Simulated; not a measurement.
**Worked example: C2H7N + C2H9NSi → C2H8Si + C2H8N2**

Species: C2H7N (ethanamine) `CCN`, singlet; C2H9NSi `CCN[SiH3]`, singlet; C2H8Si `CC[SiH3]`, singlet; C2H8N2 (ethylhydrazine) `CCNN`, singlet. The partners trade NH2 for SiH3: C–NH2 and N–SiH3 bonds give way to C–SiH3 and N–NH2.

Shapes, held fixed at every level: PBE0-D4/def2-TZVP. Flexible molecules stand in one conformer, not always the lowest. Programs: an electronic-structure code. Electronic energies: no zero-point or thermal term.

At CCSD(T)/CBS estimate; 1 Eh = 2625.50 kJ/mol:

```
species  energy (Eh)
  C2H7N  -135.016517
C2H9NSi  -425.313696
 C2H8Si  -369.995679
 C2H8N2  -190.280238
```

Q: Work out ΔE of the reaction at this level.

A: 
1. Products less reactants: (-369.995679) + (-190.280238) − [(-135.016517) + (-425.313696)] = 0.054296 Eh = +142.6 kJ/mol.

Other levels give +126.2 (PBE-D4/def2-TZVPP) to +147.7 kJ/mol (MP2/def2-TZVPP). No measured value is set beside it here. The CBS estimate extrapolates MP2 from def2-TZVPP and def2-QZVPP and adds CCSD(T) − MP2 in the triple-zeta set, cores frozen.

Cost: 27 of the runs behind this (inputs of 10 to 13 atoms) took 1.2 s to 5 min of wall time each (median 7 s), on 2 to 4 threads of AMD EPYC (where recorded). Some hosts were shared, and the program was a development build.
